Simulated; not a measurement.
Someone proposes this structure and relaxes it. [TiCl3]+, multiplicity 1.

```xyz
4

Ti     0.1399     0.6038     0.4111
Cl     1.8111    -0.3293    -0.4726
Cl    -0.8297    -1.0442     1.3754
Cl    -1.1214     0.7696    -1.3139
```
Charge +1, spin multiplicity 1.

Calculation: PBE0/def2-TZVP, unrestricted as run.

After 5 energy evaluations the energy has fallen by 5.96 kcal/mol and the intended bonds are there, in a shape that is pyramidal, angles summing to 335°. The end point (C3v): minimum.

Final geometry:
```xyz
4

Ti     0.0728     0.3809     0.2503
Cl     1.9513    -0.2797    -0.4260
Cl    -0.8389    -1.0252     1.5208
Cl    -1.1853     0.9238    -1.3450
```

No other multiplicity that converged ends lower. At the end point <S²> = 0.00. Bonds are judged by distance (1.2 times the sum of covalent radii, 1.32 for bridging hydrogen, 1.5 where pieces are held stiffly; atoms across a flat four-ring of two O, N, S or halogen bridges, and doubly bridged s-block atoms, are not joined).
